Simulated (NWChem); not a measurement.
# InNH₄F₂; SMILES of its parts N.[F][InH][F]

```xyz
8

In    -0.3265    -0.2688     0.0000
H     -1.0839    -1.7947     0.0000
F     -0.2055     0.8976     1.5952
F     -0.2055     0.8976    -1.5952
N      1.9804    -0.1551     0.0000
H      2.1497     0.4209    -0.8274
H      2.6214    -0.9462     0.0000
H      2.1497     0.4209     0.8274
```
Atoms are numbered in this order, from 1.

All runs: NWChem. All runs use the structure optimised with PBE0/def2-SVP (def2 core potentials past Kr).

Q: What does the run give for PBE0/3-21G, non-relativistic? Quantities: highest occupied level (eV); orbital gap (eV); dipole (D).

A: 
```yaml
highest occupied level (eV): -7.65
orbital gap (eV): 8.14
dipole (D): 5.37
```
